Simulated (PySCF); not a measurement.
# Unknowns

[PySCF 2.14: shielding tensors at PBE0/pcSseg-1 (GIAO); GFN2-xTB geometry; rapidly exchanging positions averaged; no relativistic terms; single conformer; in vacuum]

δ = σ(ref) − σ, references computed at the same level: $^{1}$H (σref 31.72), $^{13}$C (σref 186.93) against TMS. Splittings of carbon signals by F and P are missing where no couplings were computed. Where no couplings were computed, multiplicities follow the n + 1 count of equivalent neighbours, and m marks all less simple cases (inequivalent or close neighbours, rings, F or P nearby). Shifts are as computed. Against solution values, carbons near 30 ppm lie about +3 ppm off and those near 130 ppm about +5 ppm. Of 1211 compounds with measured shifts, 218 miss one by over three times the rms of a fit or turn the order of signals round; such compounds aren't used in these exercises. OH and NH positions are gas-phase values without hydrogen bonding to other molecules.

Task: C7H5FO2. $^{1}$H NMR (400 MHz, computed): δ 8.43 (m, 2H), 7.05 (d, 2H), 4.94 (br s, 1H). $^{13}$C{$^{1}$H} NMR (computed): δ 169.2 (C), 165.2 (C), 142.1 (CH), 121.3 (C), 119.3 (CH). Identify the compound.

Result: SMILES O=C(F)c1ccc(O)cc1. Rings plus π bonds: 5 (1 ring in the answer). 5 carbon signals for 7 carbons: some carbons are equivalent by symmetry or fast rotation. Carbon types of the structure: 3 × C, 4 × CH, leaving 1 H on heteroatoms. δC 169.2: aromatic carbon bearing oxygen; the electronegative substituent deshields the carbon that carries it. δC 165.2: carbonyl carbon. δC 142.1, 119.3: aromatic CH. δC 121.3: substituted aromatic carbon.

This is the structure that produced the data.

Task: C5H8N2. $^{1}$H NMR (500 MHz, computed): δ 6.70 (m, 1H), 6.14 (m, 1H), 6.07 (m, 1H), 5.58 (m, 1H), 5.52 (m, 1H), 1.81 (s, 3H). $^{13}$C{$^{1}$H} NMR (computed): δ 147.2 (CH), 131.9 (C), 121.0 (CH2), 113.6 (CH2), 11.6 (CH3). What is it?

Result: SMILES C=C/C(C)=N/N=C. The formula gives 3 degrees of unsaturation (no ring in the answer). 5 carbon signals for 5 carbons: no two carbons are equivalent. Carbon types of the structure: 1 × C, 1 × CH, 2 × CH2, 1 × CH3, which accounts for all hydrogens. δC 147.2: alkene CH; as expected for a trigonal carbon in a double bond. δC 131.9, 113.6: C=N carbon. δC 121.0: terminal =CH2 carbon; as expected for a trigonal carbon in a double bond. δH 5.58, 5.52: hydrogen on a terminal =CH2 carbon; a vinylic proton, deshielded by the sp2 carbon and the C=C anisotropy.

The shifts were computed for this structure.

Of two timed runs behind this (PBE0/pcSseg-1 NMR shielding; inputs of 15 atoms), the shorter took 17 s of wall time and the longer 36 s, on one thread of Intel Xeon Platinum 8488C (where recorded). Some hosts were shared with other jobs.
